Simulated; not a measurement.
Values are calculated unless marked as measured or tabulated.
Coulomb parameter of the 5f shell of the berkelium ion Bk2+ in the model configuration [Rn] 5f7.5 6d1.5, as a second difference U = [E(n + 0.25) + E(n - 0.25) - 2 E(n)] / (0.25)^2 with all orbitals relaxed. "Bare": the charge of the atom changes with n. "Screened": the 6d shell takes up the change at fixed total charge, which measures U(5f,5f) + U(6d,6d) - 2 U(5f,6d). Code: a radial shooting solver on a logarithmic mesh with Libxc functionals. Model: Dirac Kohn-Sham, BLYP, spin-unpolarised, spherical densities, finite nucleus; open shells are shared between the two j in proportion to 2j + 1; Fermi nuclear charge, rms radius 5.82 fm (estimated from 0.836 A^(1/3) + 0.57 fm).

case,configuration,E - E(n) (eV)
start,[Rn] 5f7.5 6d1.5,0.000
bare +0.25,[Rn] 5f7.75 6d1.5,-5.390
bare -0.25,[Rn] 5f7.25 6d1.5,6.248
screened +0.25,[Rn] 5f7.75 6d1.25,-1.920
screened -0.25,[Rn] 5f7.25 6d1.75,2.099

U(bare) = 13.738 eV, U(screened by 6d) = 2.855 eV.

Run times: 5 timed runs behind this needed 0.28 s of wall time each, on one thread (processor not recorded).
